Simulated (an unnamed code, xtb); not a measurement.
**Relaxing a trial structure of CH3AlFIn**

The starting geometry of this gas-phase singlet was built from a drawn formula by distance geometry; its bonds are those of `F[CH2][InH][Al]`.

```yaml
atoms:
  - { symbol: C, position_ang: [-0.9016, 1.4475, 0.5359] }
  - { symbol: Al, position_ang: [-0.1763, -2.2439, -0.9192] }
  - { symbol: F, position_ang: [-0.3535, 2.5540, 0.0443] }
  - { symbol: In, position_ang: [-1.6612, -0.0331, -1.0707] }
  - { symbol: H, position_ang: [-0.2132, 0.7557, 0.9822] }
  - { symbol: H, position_ang: [-1.8878, 1.5880, 1.0208] }
  - { symbol: H, position_ang: [-3.0308, 0.3534, -2.0864] }
```

Question: Predict what it relaxes into with r2SCAN-D4/def2-SVP.

Answer: It keeps its bonds, and is `F[CH2][InH][Al]`.

The energy falls by 0.59 eV over 23 steps:

```tsv
step	E − E(last) (eV)
1	0.591
3	0.086
6	0.039
8	0.035
11	0.030
13	0.026
16	0.008
18	0.001
21	0.000
23	0.000
```

Final geometry (Å):

```json
{"atom": "C", "x (Å)": "-1.0141", "y (Å)": "1.4410", "z (Å)": "0.5318"}
{"atom": "Al", "x (Å)": "-0.7712", "y (Å)": "-2.9279", "z (Å)": "-0.9834"}
{"atom": "F", "x (Å)": "-1.4584", "y (Å)": "2.6916", "z (Å)": "0.1234"}
{"atom": "In", "x (Å)": "-1.3704", "y (Å)": "-0.1267", "z (Å)": "-1.0141"}
{"atom": "H", "x (Å)": "0.0665", "y (Å)": "1.5076", "z (Å)": "0.7647"}
{"atom": "H", "x (Å)": "-1.5307", "y (Å)": "1.1715", "z (Å)": "1.4735"}
{"atom": "H", "x (Å)": "-2.1463", "y (Å)": "0.6645", "z (Å)": "-2.3890"}
```

From the same start GFN2-xTB ends elsewhere, differing in C1–Al2 (2.09 against 4.63 Å here), C1–In4 (3.43 against 2.23 Å here), In4–H7 (2.37 against 1.77 Å here).

No frequencies were run, so the end isn't proven a minimum. Atoms past krypton carry core potentials, without spin–orbit terms. Run with the unnamed code, 3.1 min on 1 thread of AMD EPYC (Zen 3), on a shared host.
